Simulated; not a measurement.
Program: an electronic-structure code. Geometries: PBE0-D4/def2-TZVP. ΔE: electronic, gas phase. CBS: MP2 limit from def2 TZ/QZ plus the TZ coupled-cluster correction, frozen cores. DFT in def2-TZVPP. For Na outer-core shells are correlated without core-valence functions, which leaves a few kJ/mol of doubt a bond. One conformer a species, not always the lowest.

Consider the redistribution: `[F][Na]` + `FC([SiH3])[SiH2]S` → `[Na][SH]` + `F[SiH2]C(F)[SiH3]`.

`[F][Na]`:

Cartesian coordinates in Å:
```
F -0.914 0.252 0.155
Na 0.914 -0.252 -0.155
```

`FC([SiH3])[SiH2]S`:

```xyz
12

F    -1.453    0.892    0.478
C    -0.141    0.380    0.522
Si    1.030    1.615   -0.311
Si   -0.164   -1.346   -0.253
S    -1.531   -2.622    0.770
H     0.138    0.281    1.579
H     0.679    1.756   -1.746
H     2.412    1.081   -0.186
H     0.936    2.936    0.360
H    -0.510   -1.213   -1.690
H     1.175   -1.968   -0.100
H    -2.572   -1.792    0.576
```

`[Na][SH]`:

Z-matrix (Å, degrees):
```
S
Na 1 2.475
H 1 1.345 2 93.6
```

`F[SiH2]C(F)[SiH3]`:

```xyz
11

F     0.173    2.385    0.182
Si    1.143    1.140   -0.084
C     0.279   -0.407    0.560
F     1.198   -1.463    0.390
Si   -1.356   -0.860   -0.286
H     2.414    1.366    0.644
H     1.380    1.032   -1.542
H     0.097   -0.296    1.638
H    -1.135   -1.004   -1.747
H    -1.872   -2.134    0.273
H    -2.320    0.240   -0.027
```

```json
{"level": "PBE0-D4", "ΔE (kJ/mol)": "-61.1"}
{"level": "ωB97X-V", "ΔE (kJ/mol)": "-63.9"}
{"level": "PBE", "ΔE (kJ/mol)": "-57.2"}
{"level": "MP2/def2-TZVPP", "ΔE (kJ/mol)": "-66.1"}
```

What does CCSD(T)/CBS give? (Estimate.)

The program gave: -66.9 kJ/mol. The listed levels differ from it by 5.8, 3.0, 9.7, 0.8 kJ/mol.

Largest T1 diagnostic among the species: 0.013.

The D4 term adds +7.3 kJ/mol with B3LYP and +4.1 kJ/mol with PBE0; it sums over pairs of atoms, weighted by their polarisabilities, and B3LYP, whose exchange is more repulsive, gets the larger term. In def2-TZVPP, CCSD(T) changes the Hartree–Fock value by +28.8 kJ/mol (the triples alone add +3.8 kJ/mol) and MP2 changes it by +34.1 kJ/mol. From PBE to PBE0 (25 % exact exchange), in def2-TZVPP and without D4, ΔE moves by −8.1 kJ/mol.

B3LYP here is the variant with VWN-RPA as its local correlation; programs differ in this.

CCSD(T)/CBS has its own doubt, a few kJ/mol and more with outer-core shells, so smaller differences from it don't rank the levels.

Wall-clock times of runs on species here (2 to 12 atoms): PBE0-D4/def2-TZVPP single point (4 runs), 0.35 to 3.3 s each on 2 to 4 threads; wB97X-V/def2-TZVPP single point (4 runs), 1.2 to 8.5 s each on 2 to 4 threads; PBE0-D4/def2-TZVP vibrational analysis (2 runs), 3.3 to 5.5 s each on 2 threads; PBE0-D4/def2-TZVP relaxation (4 runs), 1.6 to 26 s each on 2 to 4 threads; CCSD(T)/def2-TZVPP single point (4 runs), 0.5 s to 3.3 min each on 2 to 4 threads. They ran on Arm Neoverse V1 or Intel Xeon 6975P-C (where recorded). Some hosts were shared with other jobs. The program was a development build.
